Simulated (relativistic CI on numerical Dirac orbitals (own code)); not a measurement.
Energy levels of Pu XXXI

These numbers are calculated, not measured: Dirac-Coulomb-Breit CI, orbitals from a KLI potential per configuration, a model potential for QED, unscaled Slater integrals (own radial code, finite nucleus).

Configurations in the expansion (outside the closed core [Kr] 4d10): 4f14 5s2 5p2, 4f14 5s 5p3, 4f14 5s2 5p 5d, 4f14 5p4, 4f14 5s2 5d2, 4f14 5s 5p2 5d, 4f14 5s2 5p 5f, 4f14 5p2 5d2, 4f12 5s2 5p4, 4f14 5s 5p2 5f, 4f14 5s2 5p 5g, 4f14 5s2 5f2, 4f13 5s2 5p3, 4f14 5p3 5d, 4f13 5s 5p4, 4f14 5s 5p 5d2. Levels of other configurations are missing.

The lowest level is 4f14 5s2 5p2 3P_0, with 69 % of that term; Hund's rules for 4f14 5s2 5p2 give 3P with J = 0, in agreement.

| No. | Configuration | Term | J | E (cm⁻¹) | % | Next component (%) | Landé g |
| --- | --- | --- | --- | --- | --- | --- | --- |
| 1 | 4f14 5s2 5p2 | 3P | 0 | 0 | 69 | 30 1S |  |
| 2 | 4f14 5s2 5p2 | 3P | 1 | 621371 | 99 |  | 1.499 |
| 3 | 4f14 5s2 5p2 | 1D | 2 | 644170 | 64 | 36 3P | 1.176 |
| 4 | 5s 5p3(2P°) | 3P° | 2 | 1186977 | 46 | 30 5S° | 1.554 |
| 5 | 5s 5p3(2D°) | 3D° | 1 | 1267572 | 34 | 26 1P° | 1.080 |
| 6 | 4f14 5s2 5p2 | 3P | 2 | 1283583 | 64 | 35 1D | 1.319 |
| 7 | 4f14 5s2 5p2 | 1S | 0 | 1333484 | 69 | 30 3P |  |
| 8 | 4f14 5s2 5p 5d | 3F° | 2 | 1515062 | 74 | 20 1D° | 0.763 |
| 9 | 4f14 5s2 5p 5d | 3D° | 1 | 1611382 | 51 | 27 1P° | 0.855 |
| 10 | 4f14 5s2 5p 5d | 3P° | 2 | 1672810 | 39 | 30 3D° | 1.343 |
| 11 | 4f14 5s2 5p 5d | 3F° | 3 | 1679937 | 50 | 22 1F° | 1.131 |
| 12 | 5s 5p3(2D°) | 3D° | 2 | 1800550 | 47 | 37 5S° | 1.490 |
| 13 | 5s 5p3(2D°) | 3D° | 3 | 1843211 | 91 | 6 4f14 5s2 5p 5d 3F° | 1.310 |
| 14 | 5s 5p3(2P°) | 3P° | 0 | 1868266 | 96 | 3 4f14 5s2 5p 5d 3P° |  |
| 15 | 5s 5p3(2P°) | 3P° | 1 | 1909746 | 45 | 20 3D° | 1.290 |
| 16 | 5s 5p3(2D°) | 1D° | 2 | 1921108 | 70 | 14 3D° | 1.095 |
| 17 | 5s 5p3(4S°) | 3S° | 1 | 1928949 | 38 | 23 3D° | 1.361 |
| 18 | 5s 5p2(3P)<4P> 5d | 5F | 1 | 2091324 | 42 | 41 3D | 0.432 |
| 19 | 5s 5p2(1S)<2S> 5d | 3D | 2 | 2108797 | 29 | 22 5F | 1.154 |
| 20 | 4f14 5s2 5p 5d | 3D° | 2 | 2220167 | 48 | 25 1D° | 1.044 |
| 21 | 4f14 5s2 5p 5d | 3P° | 1 | 2230049 | 57 | 35 3D° | 1.130 |
| 22 | 4f14 5s2 5p 5d | 3P° | 0 | 2231260 | 96 | 3 4f14 5s 5p3 3P° |  |
| 23 | 4f14 5s2 5p 5d | 3F° | 3 | 2232773 | 43 | 32 1F° | 1.114 |
| 24 | 5s 5p2(1S)<2S> 5d | 3D | 3 | 2243814 | 32 | 22 5D | 1.358 |
| 25 | 5s 5p2(3P)<4P> 5d | 3F | 2 | 2281670 | 28 | 22 1D | 1.042 |
| 26 | 4f14 5s2 5p 5d | 3F° | 4 | 2283998 | 99 |  | 1.248 |
| 27 | 4f14 5s2 5p 5d | 3P° | 2 | 2303555 | 42 | 35 1D° | 1.276 |
| 28 | 4f14 5s2 5p 5d | 3D° | 3 | 2388475 | 54 | 43 1F° | 1.186 |
| 29 | 4f14 5s2 5p 5d | 1P° | 1 | 2401338 | 63 | 22 3P° | 1.082 |
| 30 | 4f13 5p3(2P°) | 3G | 5 | 2418540 | 52 | 25 5F | 1.205 |

Energies count from the lowest computed level; ° marks odd parity. Percentages are summed over parent terms; the parents shown are those of the largest component, closed shells are left out there, and <> holds an intermediate term.

The mean weight of the leading LS term, summed over parents, in these 30 levels is 58 %, and that of the leading jj configuration (from the same eigenvectors) 95 %, so the LS labels are nominal.

At this charge energies of transitions that change n are usually good to better than 1 %, and those within a shell (Δn = 0) to a few per cent.

LS names give the leading component of a level, which can be under half, so a name can repeat, a term be missing and a line seem to break the LS rules.

The run behind this took 2.1 s of wall time on one thread (processor not recorded).
